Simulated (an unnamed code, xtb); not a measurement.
# CHBrCl2: where a starting geometry ends

The starting geometry of this gas-phase singlet has its atoms placed at random.

```xyz
5

C    -0.3344   -1.0152    1.0302
Br    1.3555   -0.7745   -0.6727
Cl   -0.9118    0.3157   -0.8114
Cl   -0.0640    1.1162    1.2983
H     0.6719   -0.8035    0.8902
```

Question: Guess where an optimisation with r2SCAN-D4/def2-SVP ends from this start.

Answer: It ends as `ClC(Cl)Br`. Distances that change by over a tenth: Cl3–Cl4 (2.41 → 2.93 Å). Contacts that open: Br2–Cl3 (2.52 → 3.08 Å), Br2–H5 (1.71 → 2.49 Å). Contacts that close: C1–Br2 (2.41 → 1.95 Å), C1–Cl3 (2.34 → 1.77 Å), C1–Cl4 (2.17 → 1.77 Å).

The energy falls by 9.02 eV over 15 steps:

```tsv
step	E − E(last) (eV)
1	9.025
3	5.534
4	4.129
6	2.260
7	1.857
9	1.384
10	0.896
12	0.139
13	0.006
15	0.000
```

Final geometry (Å):

```
atom    x (Å)    y (Å)    z (Å)
   C   0.0917  -0.3116   0.4171
  Br   1.7690  -0.4871  -0.5686
  Cl  -1.2800  -0.0915  -0.6810
  Cl   0.1840   0.9868   1.6176
   H  -0.0477  -1.2580   0.9496
```

From the same start GFN2-xTB reaches the same bonding as this run.

From so rough a start the end depends on the optimiser's path, so another program may land elsewhere. The end wasn't checked by frequencies. Run with the unnamed code, 35 s on 2 threads of Arm Neoverse V1 (shared host).
